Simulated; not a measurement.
AlH2(OEt) (C2H7AlO): single points at one geometry.

```yaml
crystal:
  periodic: [false, false, false]
  atoms:
    - {symbol: Al, position_ang: [1.096327, 1.788365, -1.024572]}
    - {symbol: H, position_ang: [2.622023, 1.565424, -1.438964]}
    - {symbol: H, position_ang: [0.201941, 2.989584, -1.577954]}
    - {symbol: O, position_ang: [0.396388, 0.706552, 0.067713]}
    - {symbol: C, position_ang: [-0.199134, -0.227719, 0.909835]}
    - {symbol: C, position_ang: [-0.802279, -1.391853, 0.128537]}
    - {symbol: H, position_ang: [0.554208, -0.619386, 1.634829]}
    - {symbol: H, position_ang: [-0.996844, 0.263089, 1.517605]}
    - {symbol: H, position_ang: [-1.271940, -2.124833, 0.816016]}
    - {symbol: H, position_ang: [-1.579528, -1.031031, -0.575789]}
    - {symbol: H, position_ang: [-0.021152, -1.918193, -0.457258]}
basis:
  gaussian: {orbitals: def2-TZVP, initial_orbitals: start.molden}
hamiltonian: {xc: {name: LC-wPBE, parameters: {omega: 0.2/bohr}}}
scf: {omitted_lower_state_checks: [starts]}
output: {orbitals: {seedname: orbitals}}
```

The file start.molden holds the orbitals of an earlier run on this structure, at another level or in another basis.

```sh
$ dft run in.yaml --threads 2 --pin off --events-out ev --progress --plain --max-ram 31744MiB --backend cpu
```

Shortened log:

```
Functional definition: LC-wPBE
  name "LC-wPBE"
  cite "Vydrov & Scuseria, J. Chem. Phys. 125, 234109 (2006) doi:10.1063/1.2409292"
  cite "Heyd & Scuseria, J. Chem. Phys. 120, 7274 (2004) doi:10.1063/1.1668634"
  cite "Ernzerhof & Perdew, J. Chem. Phys. 109, 3313 (1998) doi:10.1063/1.476928"
  cite "Perdew, Burke & Ernzerhof, Phys. Rev. Lett. 77, 3865 (1996) doi:10.1103/PhysRevLett.77.3865"
  parent pbe
  parameter omega = 0.4/bohr
  exchange = pbe_x_sr(omega) + exact_x_lr(omega)
  correlation = pbe_c
  with omega = 0.2/bohr from the input
these checks for a lower state are left out or cut short: starts
1078 factors; their error is unknown
203 factors; integrals over basis functions are off by at most 6.8e-6 eV
mean field evaluation 1: about -10827.9765 eV, gradient 9.7e0 eV
mean field evaluation 2: about -10828.0531 eV, gradient 7.9e-2 eV
mean field evaluation 4: about -10828.0288 eV, gradient 2.7e-4 eV
mean field -10828.02883000 eV, -397.9227200008 hartree, gradient 2.6e-5 eV, S^2 0.000000; 0 other end points of the search recorded, 0 dependent functions left out
reference -10828.02883003 eV, -397.9227200021 hartree; 20, 20 occupied and 152, 152 virtual orbitals, 1078 factors
Total energy: -10828.02883003 eV, -397.9227200021 hartree
Checks for a lower state left out: starts
```

Run time 1.9 s (2 threads of AMD EPYC 7R13 on a shared host).

First input, but with `hamiltonian: {xc: {name: LC-wPBE, parameters: {omega: 0.1/bohr}}}` (abridged; 2.3 s):

```
Functional definition: LC-wPBE
mean field -10827.09872401 eV, -397.8885392362 hartree, gradient 2.6e-5 eV, S^2 0.000000
Total energy: -10827.09872417 eV, -397.8885392422 hartree
Checks for a lower state left out: starts
```

First input, but with `hamiltonian: {xc: {name: LC-wPBE, parameters: {omega: 0.3/bohr}}}` (abridged; 2 s):

```
Functional definition: LC-wPBE
mean field -10829.09820412 eV, -397.9620187751 hartree, gradient 1.3e-5 eV, S^2 0.000000
Total energy: -10829.09820414 eV, -397.9620187756 hartree
Checks for a lower state left out: starts
```

The first input with `hamiltonian: {xc: {name: LC-wPBE, parameters: {omega: 0.15/bohr}}}` (abridged; 1.8 s):

```
Functional definition: LC-wPBE
mean field -10827.51958722 eV, -397.9040056741 hartree, gradient 8.3e-6 eV, S^2 0.000000
Total energy: -10827.51958729 eV, -397.9040056765 hartree
Checks for a lower state left out: starts
```

First input, but with `hamiltonian: {xc: {name: CAM-B3LYP}, dispersion: d4}` (abridged; 2.3 s):

```
Functional definition: CAM-B3LYP
mean field -10833.06084005 eV, -398.1076429595 hartree, gradient 2.3e-5 eV, S^2 0.000000
Total energy: -10833.20481861 eV, -398.1129340741 hartree
Checks for a lower state left out: starts
```

As the first input, with `gaussian: {orbitals: def2-SVP, initial_orbitals: start.molden}`, `hamiltonian: {xc: pbe, dispersion: d4}` (abridged; 0.85 s):

```
Functional definition: PBE
mean field -10818.35033411 eV, -397.5670418374 hartree, gradient 1.6e-5 eV, S^2 0.000000
Total energy: -10818.51969554 eV, -397.5732657551 hartree
Checks for a lower state left out: starts
```

Geometry: PBE-D4/def2-SVP.
